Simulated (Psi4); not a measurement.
The Psi4 input:
```
memory 2 GB

molecule {
0 2
  C     0.84692229    1.66620199   -0.08747240
  C     0.09879661    0.62624235    0.04234718
  C    -0.68909255   -0.45553461    0.18070429
  C    -0.31450294   -1.74723046   -0.10483390
  H     1.47874189    2.03273611    0.71229901
  H     0.89057657    2.24159017   -1.00409682
  H    -1.69512568   -0.27739734    0.54712238
  H     0.67137918   -1.97107091   -0.46990799
  H    -0.99831246   -2.56393367    0.03011240
}

set basis cc-pvdz
set reference uhf
set freeze_core true

energy('ccsd(t)')
print_variables()
```

Task: What does this run give for the nuclear repulsion energy, number of basis functions, total energy, coupled-cluster correlation energy (without the perturbative part), SCF-reference <S^2>, MP2 correlation energy?

Result: 
The nuclear repulsion energy is 96.6893 Eh and the number of basis functions comes out as 81. The total energy comes out as -154.865212 Ha and the coupled-cluster correlation energy (without the perturbative part) is -0.5396 Eh. The SCF-reference <S^2> is 1.033 and the MP2 correlation energy comes out as -0.4807 Eh.

These values belong to the state on which the SCF converged, which isn't shown to be the lowest.
